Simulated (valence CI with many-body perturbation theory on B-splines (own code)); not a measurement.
# Rn XLVIII: E2, M1 decay

Calculated by valence CI with perturbative core correlation (CI+MBPT): three valence electrons over a frozen Dirac-Fock core [Kr], a basis of 9 s, 9 p, 10 d, 8 f, 5 g, 3 h, 1 i functions for each j, with the one-electron correlation potential Σ1 (screened to all orders), the two-electron term Σ2, the three-electron term Σ3, Breit, model QED; selected single and double excitations, second order for the rest (own B-spline code, finite nucleus).

No measured spectrum was set against this ion. As an estimate, large intervals hold to a few tenths of a per cent, small ones and those within an open d or f shell to about a per cent. Only levels of the ground parity were solved; by the run's estimate the other parity begins above the list, which can be wrong where configurations are misplaced.

Lines 1 to 50 of 51 in falling wavelength, among levels below 1120300 cm⁻¹, chosen from the decays that carry over 1 % of a level's rate. Wavelengths and rates use the calculated energies. Electric multipoles are in the length gauge, E1 and E2 with the static RPA response of the core. Weak lines are less certain than strong ones. Lines between different terms over intervals too small for the method are left out, as are lines whose strength nearly cancels. The highest levels of a list are the least certain.

Levels are named by their leading jj configuration (3d3/2^4 stands for four electrons in 3d with j = 3/2), which in mixed levels can hold well under half, so a name can repeat and another be missing. Letters in brackets count levels of one name in rising energy.

```tsv
λ vac (Å)	Upper	Lower	Type	A (s⁻¹)	Branch %
2418	(4d3/2^2 4d5/2) J=7/2	(4d3/2^2 4d5/2) J=5/2 [a]	M1	7.92e+02	68.2
2410	(4d3/2^2 4d5/2) J=9/2	(4d3/2^2 4d5/2) J=5/2 [a]	E2	2.06e-04	91.8
1092	(4d3/2^2 4d5/2) J=5/2 [b]	(4d3/2^2 4d5/2) J=7/2	M1	8.26e+02	1.5
901.0	(4d3/2^2 4d5/2) J=5/2 [b]	(4d3/2^2 4d5/2) J=3/2	M1	3.29e+03	6.0
752.1	(4d3/2^2 4d5/2) J=5/2 [b]	(4d3/2^2 4d5/2) J=5/2 [a]	M1	1.18e+03	2.1
421.9	(4d5/2^3) J=3/2	(4d3/2 4d5/2^2) J=3/2 [b]	M1	3.61e+04	2.7
420.8	(4d3/2 4d5/2^2) J=3/2 [a]	(4d3/2^2 4d5/2) J=5/2 [b]	M1	2.79e+04	2.2
396.2	(4d3/2 4d5/2^2) J=5/2 [a]	(4d3/2^2 4d5/2) J=5/2 [b]	M1	1.45e+05	21.3
361.3	(4d5/2^3) J=5/2	(4d3/2 4d5/2^2) J=3/2 [b]	M1	8.33e+04	5.4
345.6	(4d3/2 4d5/2^2) J=5/2 [b]	(4d3/2^2 4d5/2) J=5/2 [b]	M1	1.89e+05	46.7
343.8	(4d3/2 4d5/2^2) J=7/2 [b]	(4d3/2^2 4d5/2) J=5/2 [b]	M1	4.99e+04	15.6
341.3	(4d3/2 4d5/2^2) J=7/2 [a]	(4d3/2^2 4d5/2) J=7/2	M1	2.06e+05	18.9
337.5	(4d5/2^3) J=9/2	(4d3/2 4d5/2^2) J=11/2	M1	4.53e+04	3.6
333.7	(4d3/2^2 4d5/2) J=5/2 [a]	(4d3/2^3) J=3/2	M1	6.16e+05	100.0
319.5	(4d3/2 4d5/2^2) J=9/2	(4d3/2^2 4d5/2) J=9/2	M1	4.04e+05	63.4
319.4	(4d3/2 4d5/2^2) J=9/2	(4d3/2^2 4d5/2) J=7/2	M1	2.33e+05	36.5
316.9	(4d5/2^3) J=3/2	(4d3/2 4d5/2^2) J=5/2 [b]	M1	4.37e+04	3.3
310.9	(4d3/2^2 4d5/2) J=3/2	(4d3/2^3) J=3/2	M1	4.84e+05	99.9
305.6	(4d3/2 4d5/2^2) J=3/2 [a]	(4d3/2^2 4d5/2) J=1/2	M1	1.30e+05	10.5
299.8	(4d5/2^3) J=9/2	(4d3/2 4d5/2^2) J=9/2	M1	5.00e+05	39.6
299.1	(4d3/2 4d5/2^2) J=7/2 [a]	(4d3/2^2 4d5/2) J=5/2 [a]	M1	8.80e+05	80.9
294.9	(4d3/2 4d5/2^2) J=1/2	(4d3/2^2 4d5/2) J=1/2	M1	7.70e+05	93.6
293.3	(4d3/2^2 4d5/2) J=7/2	(4d3/2^3) J=3/2	E2	3.69e+02	31.8
291.5	(4d3/2^2 4d5/2) J=1/2	(4d3/2^3) J=3/2	M1	1.81e+05	99.3
290.7	(4d3/2 4d5/2^2) J=5/2 [a]	(4d3/2^2 4d5/2) J=7/2	M1	2.63e+04	3.9
286.8	(4d3/2 4d5/2^2) J=3/2 [a]	(4d3/2^2 4d5/2) J=3/2	M1	7.51e+05	60.5
285.6	(4d3/2 4d5/2^2) J=11/2	(4d3/2^2 4d5/2) J=9/2	M1	2.51e+05	99.8
283.7	(4d5/2^3) J=3/2	(4d3/2 4d5/2^2) J=5/2 [a]	M1	4.24e+05	32.1
282.7	(4d5/2^3) J=9/2	(4d3/2 4d5/2^2) J=7/2 [a]	M1	7.06e+05	55.9
282.7	(4d5/2^3) J=5/2	(4d3/2 4d5/2^2) J=7/2 [b]	M1	1.47e+05	9.5
281.4	(4d5/2^3) J=5/2	(4d3/2 4d5/2^2) J=5/2 [b]	M1	2.33e+05	15.0
281.4	(4d5/2^3) J=3/2	(4d3/2 4d5/2^2) J=1/2	M1	3.21e+05	24.3
277.4	(4d3/2 4d5/2^2) J=1/2	(4d3/2^2 4d5/2) J=3/2	M1	4.89e+04	5.9
275.2	(4d3/2 4d5/2^2) J=5/2 [a]	(4d3/2^2 4d5/2) J=3/2	M1	4.36e+05	64.0
272.3	(4d5/2^3) J=3/2	(4d3/2 4d5/2^2) J=3/2 [a]	M1	4.91e+05	37.1
271.8	(4d3/2 4d5/2^2) J=3/2 [b]	(4d3/2^2 4d5/2) J=5/2 [b]	M1	4.03e+05	66.8
269.8	(4d3/2 4d5/2^2) J=3/2 [a]	(4d3/2^2 4d5/2) J=5/2 [a]	M1	3.27e+05	26.4
262.5	(4d3/2 4d5/2^2) J=5/2 [b]	(4d3/2^2 4d5/2) J=7/2	M1	1.94e+05	48.1
261.6	(4d3/2 4d5/2^2) J=7/2 [b]	(4d3/2^2 4d5/2) J=9/2	M1	1.10e+05	34.2
261.5	(4d3/2 4d5/2^2) J=7/2 [b]	(4d3/2^2 4d5/2) J=7/2	M1	1.36e+05	42.4
259.5	(4d3/2 4d5/2^2) J=5/2 [a]	(4d3/2^2 4d5/2) J=5/2 [a]	M1	7.10e+04	10.4
254.9	(4d5/2^3) J=5/2	(4d3/2 4d5/2^2) J=5/2 [a]	M1	3.97e+05	25.6
245.7	(4d5/2^3) J=5/2	(4d3/2 4d5/2^2) J=3/2 [a]	M1	4.46e+05	28.8
236.8	(4d3/2 4d5/2^2) J=5/2 [b]	(4d3/2^2 4d5/2) J=5/2 [a]	M1	1.75e+04	4.3
236.0	(4d3/2 4d5/2^2) J=7/2 [b]	(4d3/2^2 4d5/2) J=5/2 [a]	M1	2.12e+04	6.6
231.2	(4d3/2^2 4d5/2) J=5/2 [b]	(4d3/2^3) J=3/2	M1	4.89e+04	89.2
231.2	(4d3/2^2 4d5/2) J=5/2 [b]	(4d3/2^3) J=3/2	E2	6.31e+02	1.2
225.6	(4d5/2^3) J=5/2	(4d3/2 4d5/2^2) J=7/2 [a]	M1	2.36e+05	15.2
218.6	(4d3/2 4d5/2^2) J=3/2 [b]	(4d3/2^2 4d5/2) J=1/2	M1	9.35e+03	1.6
208.8	(4d3/2 4d5/2^2) J=3/2 [b]	(4d3/2^2 4d5/2) J=3/2	M1	6.35e+04	10.5
```

The run behind this took 66 s (wall time) on one thread of Arm Neoverse V1. The host was shared with other jobs.
